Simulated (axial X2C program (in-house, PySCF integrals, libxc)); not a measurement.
**Worked dissociation energy of NaRa: B3LYP, without spin–orbit coupling**

All values were computed with an in-house relativistic program for diatomic molecules. Spin-free means the one-electron spin-free X2C Hamiltonian. Basis: Ra dyall-cv3z [15s17p11d7f1g], Na dyall-cv3z [9s8p5d2f] (cores contracted in-house); Gaussian nuclei, density fitting, unrestricted open shells. Masses: Ra 226.025 u, Na 22.990 u.

Molecular state: M_S = 1/2, Λ = 0 (beyond evenly filled blocks: σα).

| Property | Result |
| --- | --- |
| E(Ra) (2M_S = 0, M_L = 0) | -24982.112333 hartree |
| E(Na) (2M_S = 1, M_L = 0) | -162.514518 hartree |
| E(NaRa) at Re | -25144.632379 hartree |
| ωe | 69.4 cm⁻¹ |

(1) Work out De and D0.

Occupations by symmetry block were frozen at the best pattern of an incomplete PBE0 search. De is counted from the lowest determinant-based energies of the atoms at the same level, without counterpoise correction. Spin–orbit coupling changes these values markedly for this molecule (Re by over 0.02 Å or De by over 0.25 eV), so the spin-free numbers are a model.

The bond is weak, and without diffuse functions and with truncated virtuals even CCSD(T) can be tens of per cent off in De.

Each atomic determinant is the lowest at this level and need not be a pure term. Totals compare only within one Hamiltonian and basis.

Answers

(1) De = -24982.112333 + (-162.514518) − (-25144.632379) = 0.00553 hartree = 0.150 eV. The zero-point energy is ωe/2 = 35 cm⁻¹ = 0.004 eV, so D0 = 0.146 eV.

The run behind this (2 atoms in its input) took 5.9 s (wall time) on one thread of Arm Neoverse V2. The host was shared with other jobs.
